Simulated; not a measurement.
Worked example: C2H9FSi2 + C2H7N → C2H11NSi2 + C2H5F

Species: C2H9FSi2 `CC[SiH](F)[SiH3]`, singlet; C2H7N (ethanamine) `CCN`, singlet; C2H11NSi2 `CC[SiH](N)[SiH3]`, singlet; C2H5F `CCF`, singlet. The partners trade F for NH2: Si–F and C–NH2 bonds give way to Si–NH2 and C–F.

Shapes, held fixed at every level: PBE0-D4/def2-TZVP. Flexible molecules stand in one conformer, not always the lowest. Programs: an electronic-structure code. The zero-point and thermal change to 298 K, harmonic and unscaled (PBE0-D4/def2-TZVP), is -3.2 kJ/mol.

At CCSD(T)/CBS estimate; 1 Eh = 2625.50 kJ/mol:

```
  species  energy (Eh)
 C2H9FSi2  -759.537322
    C2H7N  -135.016517
C2H11NSi2  -715.617843
    C2H5F  -178.901408
```

Work out ΔH(298 K) of the reaction at this level.


1. Products less reactants: (-715.617843) + (-178.901408) − [(-759.537322) + (-135.016517)] = 0.034588 Eh = +90.8 kJ/mol.
2. With the thermal change: +90.8 + (-3.2) = +87.6 kJ/mol.

Other levels give +80.2 (SPW92/def2-TZVPP) to +87.0 kJ/mol (HF/def2-TZVPP). No measured value is set beside it here. The CBS estimate extrapolates MP2 from def2-TZVPP and def2-QZVPP and adds CCSD(T) − MP2 in the triple-zeta set, cores frozen.

Run times: 24 of the runs behind this (inputs of 8 to 16 atoms) needed 0.65 s to 8 min of wall time each (median 6.5 s), on 2 to 4 threads of AMD EPYC 7R13 or Intel Xeon Platinum 8175M (where recorded), plus one NVIDIA H100 GPU for 6 of the runs. Some hosts and some GPUs were shared with other jobs. The program was a development build.
